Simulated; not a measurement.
`CCC(Cl)Cl` + `[NH2][SnH3]` → `C[NH][SnH3]` + `CC(Cl)Cl`  (substitution at a C–C bond)

Calculated with an electronic-structure code (gas phase, PBE0-D4/def2-TZVP geometries, no zero-point term in ΔE). CCSD(T)/CBS adds triple-zeta CCSD(T) − MP2 to the extrapolated MP2 energy (def2 sets, frozen cores). Elements past krypton have def2 core potentials. For Sn outer-core shells are correlated without core-valence functions, which leaves a few kJ/mol of doubt a bond. Each species was taken in one conformer, which may not be the lowest.

| species | CCSD(T)/CBS(def2) energy (Eh) |
| --- | --- |
| `CCC(Cl)Cl` | -1037.33197 |
| `[NH2][SnH3]` | -271.71442 |
| `C[NH][SnH3]` | -310.95876 |
| `CC(Cl)Cl` | -998.07052 |

(1) Work out ΔE.

(2) What do rigid-rotor, harmonic-oscillator terms from PBE0-D4/def2-TZVP frequencies (298.15 K, 1 bar) make of the CCSD(T)/CBS value? (An estimate is asked.)

Largest T1 diagnostic among the species: 0.013.

Results:

(1) ΔE = (-310.95876) + (-998.07052) − (-1037.33197) − (-271.71442) = 0.01711 Eh = +10.7 kcal/mol.

(2) The calculation gave: ΔZPE = -0.1 kcal/mol, ΔH = +10.7 kcal/mol, ΔS = 5 J/(mol·K), ΔG = +10.3 kcal/mol.

From BLYP to BHLYP (50 % exact exchange), in def2-TZVPP and without D4, ΔE moves by +1.0 kcal/mol. Leaving LDA and LC-ωPBE aside and taking each functional with its dispersion term where it has one, the values, not all of them listed here, spread over 1.7 kcal/mol, from BLYP-D4 to B97M-V. LDA lies +1.2 kcal/mol from PBE without D4.

Wall-clock times of runs on species here (7 to 11 atoms): BLYP-D4/def2-TZVPP single point (4 runs), 1.6 to 2.4 s each; PBE0-D4/def2-TZVPP single point (4 runs), 1.9 to 3.3 s each; PBE0-D4/def2-TZVP relaxation (4 runs), 12 to 24 s each; PBE0-D4/def2-TZVP vibrational analysis (4 runs), 56 s to 2.7 min each. They ran on 2 to 4 threads of Arm Neoverse V1 or Arm Neoverse V2 (where recorded). Some hosts were shared, so the times are rough. The program was a development build.
